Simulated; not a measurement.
A set of 12 reactions (substitution), with CCSD(T)/CBS values in kJ/mol:

| reaction | ΔE |
| --- | --- |
| `BNC(=C)C` + `N[SiH](N)N` → `CN[SiH](N)N` + `BNC=C` | 56.6 |
| `CC#CC[SiH3]` + H₂S → `CC#CS` + `C[SiH3]` | 17.2 |
| `[SiH3]C1B[SiH2]1` + HBr → `BrC1B[SiH2]1` + SiH₄ | 79.9 |
| `F[SiH2]BC[SiH3]` + `B[SiH2]O` → `B[SiH2]OC[SiH3]` + `B[SiH2]F` | 138.2 |
| `COC=C(O)O` + H–F → `OC(O)=CF` + CH₃OH | 34.5 |
| `NC(O)SS` + CH₃OH → `COC(N)O` + `SS` | 1.0 |
| `C#C[CH](O)[GeH3]` + NH₃ → `N[CH](O)[GeH3]` + `C#C` | 50.9 |
| `[CH3][InH][Br]` + `[AlH2][SH]` → `C[S][AlH2]` + `[Br][InH2]` | 54.6 |
| `[SiH3]C1CO1` + `O[SiH3]` → `[SiH3]OC1CO1` + SiH₄ | 36.6 |
| `C[CH2][SnH2][F]` + H–F → `F[CH2][SnH2][F]` + CH₄ | 68.4 |
| `C[CH2][Ge][NH2]` + `C=C=CO` → `C=C=COC` + `[CH3][Ge][NH2]` | 27.7 |
| `C[Si](C)(C)C` + `O[Si]F` → `CO[Si]F` + `C[SiH](C)C` | 98.1 |

Calculated with an electronic-structure code (gas phase, PBE0-D4/def2-TZVP geometries, no zero-point term in ΔE). CCSD(T)/CBS is the MP2 limit (def2-TZVPP, def2-QZVPP) plus CCSD(T) − MP2 in def2-TZVPP, frozen cores. This one scheme is used for every species. DFT in def2-TZVPP. B3LYP here is the variant with VWN-RPA as its local correlation; programs differ in this. def2 core potentials past Kr. For Br, Ge, In, Sn outer-core shells are correlated without core-valence functions, which leaves a few kJ/mol of doubt a bond. Scalar relativity is left out up to krypton. Each species was taken in one conformer, which may not be the lowest.

Q: Give the mean, mean absolute and largest difference (level minus CCSD(T)/CBS, kJ/mol) for: r2SCAN-D4, ωB97X-V, B2PLYP, PBE, PBE0, B3LYP, HF/def2-TZVPP, SCS-MP2/def2-TZVPP, CCSD/def2-TZVPP, CCSD(T)/def2-TZVPP, HF/def2-QZVPP, MP2/def2-QZVPP, HF/CBS(def2), CCSD/CBS(def2). (Best estimate.)

A: the program gave:
```csv
level,mean,mean absolute,largest
r2SCAN-D4,-4.3,5.7,-18.3
ωB97X-V,-6.6,7.2,-17.7
B2PLYP,-6.1,6.5,-16.5
PBE,-6.6,8.2,-21.5
PBE0,-4.3,5.5,-14.1
B3LYP,-10.3,10.5,-28.2
HF/def2-TZVPP,-13.0,14.3,-27.4
SCS-MP2/def2-TZVPP,-2.4,3.1,-6.2
CCSD/def2-TZVPP,-3.3,3.8,-11.0
CCSD(T)/def2-TZVPP,-2.5,2.7,-6.3
HF/def2-QZVPP,-13.0,14.4,-27.4
MP2/def2-QZVPP,4.5,5.0,10.1
HF/CBS(def2),-13.0,14.5,-27.4
CCSD/CBS(def2),-0.8,1.8,-4.7
```

The largest T1 diagnostic in the set is 0.015, for `O[Si]F` (customary mark 0.02).

CCSD(T)/CBS is a level of theory with its own doubt, and the functionals carry their triple-zeta basis error, so these figures describe this set and don't rank the functionals.

Wall-clock times of runs on species here (2 to 17 atoms): PBE0-D4/def2-TZVPP single point (45 runs), 0.15 to 14 s each on 2 to 4 threads, plus one NVIDIA H100 GPU for one of the runs; wB97X-V/def2-TZVPP single point (45 runs), 0.4 to 20 s each on 2 to 4 threads, plus one NVIDIA H100 GPU for one of the runs; MP2/def2-QZVPP single point (31 runs), 4.3 to 70 s each on 2 to 4 threads, plus one NVIDIA H100 GPU for one of the runs; PBE0-D4/def2-TZVP vibrational analysis (34 runs), 1.2 s to 6.7 min each on 2 to 4 threads. They ran on various AMD EPYC, Arm Neoverse and Intel Xeon processors (where recorded). Some hosts and some GPUs were shared with other jobs. The program was a development build.
